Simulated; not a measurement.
Ionisation ladder of hafnium, from Hf XLII to Hf LI. Each ion is in the ground configuration listed by NIST, and IE = E(next ion) - E(this ion). Method: scalar-relativistic Kohn-Sham, PBEsol, spin-polarised, spherical densities, point nucleus; open shells are filled with parallel spins first (spin-orbit coupling, left out, can overturn this in heavy ions); computed with a radial shooting solver on a logarithmic mesh with Libxc functionals.

species,configuration,E (hartree),"IE, Delta-SCF (eV)","IE, NIST (eV)",kind,error (eV)
Hf XLII,[Ar] 3d10 4s2 4p1,-13991.4726,1965.0,2022,theory,-57.0
Hf XLIII,[Ar] 3d10 4s2,-13919.2584,2170.6,2159,theory,+11.6
Hf XLIV,[Ar] 3d10 4s1,-13839.4910,2229.4,2219,semi-emp.,+10.5
Hf XLV,[Ar] 3d10,-13757.5603,3764.7,3741,theory,+23.7
Hf XLVI,[Ar] 3d9,-13619.2106,3886.5,3858,theory,+28.5
Hf XLVII,[Ar] 3d8,-13476.3857,4009.3,3984,theory,+25.3
Hf XLVIII,[Ar] 3d7,-13329.0482,4132.9,4118,theory,+14.9
Hf XLIX,[Ar] 3d6,-13177.1659,4257.3,4246,theory,+11.3
Hf L,[Ar] 3d5,-13020.7145,4418.4,4372,theory,+46.4
Hf LI,[Ar] 3d4,-12858.3396,4548.2,4573,theory,-24.8

Reference values: NIST Atomic Spectra Database (exp. = measured, semi-emp. = semi-empirical, theory = theoretical value adopted there). The ionisation energy per charge of the ion left behind rises most, in proportion, at Hf XLV ([Ar] 3d10), from 50.669 to 83.660 eV. Open shells are spherical and high-spin; term and fine-structure splittings are not resolved. Spin-orbit splitting is averaged out at the scalar-relativistic level.

Time and hardware: 11 timed runs behind this took 0.18 to 5.6 s of wall time each (median 0.2 s), on one thread (processor not recorded).
